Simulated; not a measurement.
# Nudged elastic band run: C2H6OSSi

Input:

```yaml
crystal:
  periodic: [false, false, false]
  atoms:
    - { symbol: C, position_ang: [0.239538, 0.35794, 1.849604] }
    - { symbol: C, position_ang: [0.469279, 0.301411, 0.526717] }
    - { symbol: O, position_ang: [1.376413, 1.132449, -0.063678] }
    - { symbol: Si, position_ang: [-0.361673, -0.981769, -0.5813] }
    - { symbol: S, position_ang: [-0.620443, -0.04815, -2.53053] }
    - { symbol: H, position_ang: [-0.473086, -0.322017, 2.321211] }
    - { symbol: H, position_ang: [0.766649, 1.076212, 2.485742] }
    - { symbol: H, position_ang: [1.249515, 1.102598, -1.026515] }
    - { symbol: H, position_ang: [-1.638845, -1.45275, 0.018735] }
    - { symbol: H, position_ang: [0.527734, -2.137146, -0.884614] }
    - { symbol: H, position_ang: [-1.469879, 0.914021, -2.094872] }
basis:
  gaussian: { orbitals: def2-SVP }
hamiltonian:
  xc: b3lyp
neb:
  order_check: false
  images: 9
  f_tol: 0.5
  max_iterations: 51
  final_atoms:
    - { symbol: C, position_ang: [0.27964032, 0.73227979, 2.55684168] }
    - { symbol: C, position_ang: [0.17746771, 0.51216657, 1.24224248] }
    - { symbol: O, position_ang: [1.03127445, 1.02970773, 0.32820488] }
    - { symbol: Si, position_ang: [-0.91672978, -2.22100584, -2.69644476] }
    - { symbol: S, position_ang: [-0.30443289, -0.15139115, -2.62387764] }
    - { symbol: H, position_ang: [-0.44296359, 0.28513394, 3.24029605] }
    - { symbol: H, position_ang: [1.07893916, 1.35545691, 2.9653229] }
    - { symbol: H, position_ang: [0.77094917, 0.73527631, -0.5574183] }
    - { symbol: H, position_ang: [-0.62770975, -0.11593421, 0.83579194] }
    - { symbol: H, position_ang: [0.5511451, -2.64384994, -2.62813635] }
    - { symbol: H, position_ang: [-1.53237791, 0.4249589, -2.64232289] }
  initial_path:
    images:
      - { positions_ang: [[0.239538, 0.35794, 1.849604], [0.469279, 0.301411, 0.526717], [1.376413, 1.132449, -0.063678], [-0.361673, -0.981769, -0.5813], [-0.620443, -0.04815, -2.53053], [-0.473086, -0.322017, 2.321211], [0.766649, 1.076212, 2.485742], [1.249515, 1.102598, -1.026515], [-1.638845, -1.45275, 0.018735], [0.527734, -2.137146, -0.884614], [-1.469879, 0.914021, -2.094872]] }
      - { positions_ang: [[0.23916075, 0.30448463, 1.8444628], [0.43595986, 0.2809417, 0.5169809], [1.30320661, 1.15865155, -0.06332267], [-0.36905584, -0.99360009, -0.60029346], [-0.58628382, -0.06414791, -2.55078995], [-0.45124335, -0.38411187, 2.32091757], [0.7506357, 1.03915974, 2.47715515], [1.21658755, 1.12522045, -1.02686214], [-1.49861404, -1.23749834, 0.0937241], [0.48955226, -2.16850045, -0.84829538], [-1.46470367, 0.88219959, -2.14317692]] }
      - { positions_ang: [[0.23878351, 0.25102925, 1.8393216], [0.40264071, 0.2604724, 0.50724479], [1.23000022, 1.1848541, -0.06296733], [-0.37643868, -1.00543119, -0.61928693], [-0.55212463, -0.08014582, -2.57104989], [-0.42940071, -0.44620673, 2.32062415], [0.7346224, 1.00210748, 2.4685683], [1.18366009, 1.14784289, -1.02720929], [-1.35838308, -1.02224667, 0.1687132], [0.45137051, -2.19985489, -0.81197677], [-1.45952834, 0.85037818, -2.19148183]] }
      - { positions_ang: [[0.23840626, 0.19757388, 1.83418039], [0.36932157, 0.2400031, 0.49750869], [1.15679383, 1.21105665, -0.062612], [-0.38382152, -1.01726228, -0.63828039], [-0.51796545, -0.09614373, -2.59130984], [-0.40755806, -0.5083016, 2.32033072], [0.71860909, 0.96505521, 2.45998146], [1.15073264, 1.17046534, -1.02755643], [-1.21815212, -0.80699501, 0.2437023], [0.41318877, -2.23120934, -0.77565815], [-1.45435302, 0.81855678, -2.23978675]] }
      - { positions_ang: [[0.23802902, 0.14411851, 1.82903919], [0.33600242, 0.21953379, 0.48777259], [1.08358744, 1.23725921, -0.06225667], [-0.39120435, -1.02909338, -0.65727385], [-0.48380627, -0.11214164, -2.61156978], [-0.38571542, -0.57039647, 2.3200373], [0.70259579, 0.92800295, 2.45139461], [1.11780519, 1.19308779, -1.02790357], [-1.07792116, -0.59174334, 0.31869139], [0.37500703, -2.26256379, -0.73933953], [-1.44917769, 0.78673537, -2.28809167]] }
      - { positions_ang: [[0.23765177, 0.09066314, 1.82389799], [0.30268328, 0.19906449, 0.47803648], [1.01038105, 1.26346176, -0.06190133], [-0.39858719, -1.04092447, -0.67626732], [-0.44964708, -0.12813955, -2.63182973], [-0.36387277, -0.63249133, 2.31974387], [0.68658249, 0.89095069, 2.44280776], [1.08487773, 1.21571023, -1.02825072], [-0.9376902, -0.37649168, 0.39368049], [0.33682529, -2.29391823, -0.70302092], [-1.44400236, 0.75491396, -2.33639659]] }
      - { positions_ang: [[0.24604948, 0.21898647, 1.97048673], [0.27764016, 0.26168491, 0.63087768], [1.01455973, 1.21671095, 0.01611991], [-0.50221571, -1.27694075, -1.0803028], [-0.42060424, -0.13278987, -2.63023931], [-0.37969093, -0.44896628, 2.50385431], [0.76505382, 0.98385193, 2.54731079], [1.02209202, 1.11962345, -0.93408423], [-0.87569411, -0.32438018, 0.48210278], [0.37968925, -2.36390457, -1.088044], [-1.46167747, 0.68892295, -2.39758185]] }
      - { positions_ang: [[0.25444719, 0.3473098, 2.11707547], [0.25259705, 0.32430532, 0.78371888], [1.01873841, 1.16996015, 0.09414115], [-0.60584423, -1.51295702, -1.48433829], [-0.3915614, -0.13744019, -2.6286489], [-0.3955091, -0.26544122, 2.68796475], [0.84352516, 1.07675318, 2.65181382], [0.95930631, 1.02353666, -0.83991775], [-0.81369802, -0.27226869, 0.57052507], [0.42255321, -2.43389092, -1.47306709], [-1.47935258, 0.62293194, -2.45876711]] }
      - { positions_ang: [[0.2628449, 0.47563313, 2.26366421], [0.22755394, 0.38692574, 0.93656008], [1.02291709, 1.12320934, 0.1721624], [-0.70947274, -1.74897329, -1.88837378], [-0.36251857, -0.14209051, -2.62705848], [-0.41132726, -0.08191617, 2.87207518], [0.92199649, 1.16965442, 2.75631684], [0.89652059, 0.92744988, -0.74575127], [-0.75170193, -0.2201572, 0.65894736], [0.46541718, -2.50387726, -1.85809018], [-1.49702769, 0.55694092, -2.51995237]] }
      - { positions_ang: [[0.27124261, 0.60395646, 2.41025295], [0.20251082, 0.44954615, 1.08940128], [1.02709577, 1.07645854, 0.25018364], [-0.81310126, -1.98498957, -2.29240927], [-0.33347573, -0.14674083, -2.62546806], [-0.42714543, 0.10160888, 3.05618562], [1.00046783, 1.26255566, 2.86081987], [0.83373488, 0.83136309, -0.65158478], [-0.68970584, -0.1680457, 0.74736965], [0.50828114, -2.5738636, -2.24311327], [-1.5147028, 0.49094991, -2.58113763]] }
      - { positions_ang: [[0.27964032, 0.73227979, 2.55684168], [0.17746771, 0.51216657, 1.24224248], [1.03127445, 1.02970773, 0.32820488], [-0.91672978, -2.22100584, -2.69644476], [-0.30443289, -0.15139115, -2.62387764], [-0.44296359, 0.28513394, 3.24029605], [1.07893916, 1.35545691, 2.9653229], [0.77094917, 0.73527631, -0.5574183], [-0.62770975, -0.11593421, 0.83579194], [0.5511451, -2.64384994, -2.62813635], [-1.53237791, 0.4249589, -2.64232289]] }
```

Run as:

```bash
$ dft run input.yaml --threads 2 --pin off --max-ram 3072MiB --backend cpu --events-out ev --progress --plain --runs-dir out
```

Output, in part (warnings, iteration lines, the closing report on the highest movable image, with atoms numbered from 0):

```
NEB end point (image 0): max|allowed force component| = 1.930e-2 eV/Å (the criterion of neb.relax_end_points is 1.000e-1)
NEB end point (image 10): max|allowed force component| = 1.739e-2 eV/Å (the criterion of neb.relax_end_points is 1.000e-1)
NEB iter   1: max|band force component| = 9.367e0 eV/Å  barrier→ = 4.5640 eV  barrier← = 3.2071 eV  Δτ_max = 0.2000 Å  (310 SCF iters)
NEB iter   2: max|band force component| = 4.170e0 eV/Å  barrier→ = 3.3954 eV  barrier← = 2.0386 eV  Δτ_max = 0.2000 Å  (283 SCF iters)
NEB iter   3: max|band force component| = 2.053e0 eV/Å  barrier→ = 3.2073 eV  barrier← = 1.8505 eV  Δτ_max = 0.1985 Å  (275 SCF iters)
NEB iter   4: max|band force component| = 1.746e0 eV/Å  barrier→ = 2.7939 eV  barrier← = 1.4371 eV  Δτ_max = 0.2000 Å  (275 SCF iters)
NEB iter   5: max|band force component| = 1.306e0 eV/Å  barrier→ = 2.7652 eV  barrier← = 1.4084 eV  Δτ_max = 0.2000 Å  (281 SCF iters)
NEB iter   6: max|band force component| = 2.472e0 eV/Å  barrier→ = 2.7754 eV  barrier← = 1.4186 eV  Δτ_max = 0.1008 Å  (265 SCF iters)
NEB iter   7: max|band force component| = 5.325e-1 eV/Å  barrier→ = 2.7102 eV  barrier← = 1.3534 eV  Δτ_max = 0.0885 Å  (265 SCF iters)
NEB iter   8: max|band force component| = 4.728e-1 eV/Å  barrier→ = 2.6597 eV  barrier← = 1.3029 eV  CI = image 4  Δτ_max = 0.0000 Å  (522 SCF iters)
Total energy: -22921.21228516 eV, -842.3390149238 hartree
Atom 0 at     0.378248     0.077911     1.904259 Å, force     0.028318    -0.062297    -0.113824 eV/Å
Atom 1 at     0.328646     0.302138     0.571144 Å, force     0.315999    -0.076557    -0.029721 eV/Å
Atom 2 at     0.863396     1.378224    -0.023165 Å, force     0.019252    -0.059333    -0.096137 eV/Å
Atom 3 at    -0.652179    -1.076182    -0.696712 Å, force     0.305414     0.427450     0.038343 eV/Å
Atom 4 at    -0.187325    -0.111025    -2.605391 Å, force     0.026661    -0.015689     0.084691 eV/Å
Atom 5 at    -0.220926    -0.721043     2.352211 Å, force     0.110337    -0.060438    -0.097302 eV/Å
Atom 6 at     1.032695     0.649014     2.569608 Å, force    -0.085627     0.140206    -0.041740 eV/Å
Atom 7 at     0.747432     1.257882    -0.992062 Å, force     0.156251     0.146647     0.072839 eV/Å
Atom 8 at    -1.181205    -0.098457     0.338460 Å, force    -0.687664    -0.287536     0.050940 eV/Å
Atom 9 at     0.361792    -2.147274    -0.576493 Å, force    -0.123727    -0.162202     0.140447 eV/Å
Atom 10 at    -1.405371     0.431611    -2.821358 Å, force    -0.065213     0.009748    -0.008537 eV/Å
Dipole moment:    -0.211688    -0.072927    -0.078005 e Å
```

It converged. The threshold of 0.5 eV/Å is loose, so the images may lie well off the minimum-energy path. Neighbouring images differ by up to 1.9 eV, so the band resolves the path poorly. Another band between the same ends (9 images) ends at a top of the same energy, where a vibrational analysis finds 1 clearly imaginary mode. The orbitals stay closed-shell, which can raise the energy where a bond breaks towards radicals; this wasn't checked here.

Final band (atoms are numbered from 1 in the order of the input):

```tsv
image	path coordinate (Å)	energy (kcal/mol)	C2–Si4 (Å)	Si4–H9 (Å)	C2–H9 (Å)
0	0.00	0.0	1.89	1.49	2.79
1	0.73	0.5	1.89	1.49	2.80
2	1.46	1.5	1.89	1.49	2.79
3	2.19	18.3	1.89	1.47	2.25
4	2.92	61.3	2.11	1.52	1.58
5	3.65	38.3	2.69	1.86	1.15
6	4.38	33.4	3.11	2.19	1.11
7	5.11	32.0	3.52	2.65	1.10
8	5.83	31.6	3.94	3.08	1.10
9	6.56	31.4	4.46	3.64	1.10
10	7.29	31.3	4.92	4.12	1.10
```

Time of the run: 3 min on 2 threads of Arm Neoverse V2 (shared host), peak memory 0.26 GiB.
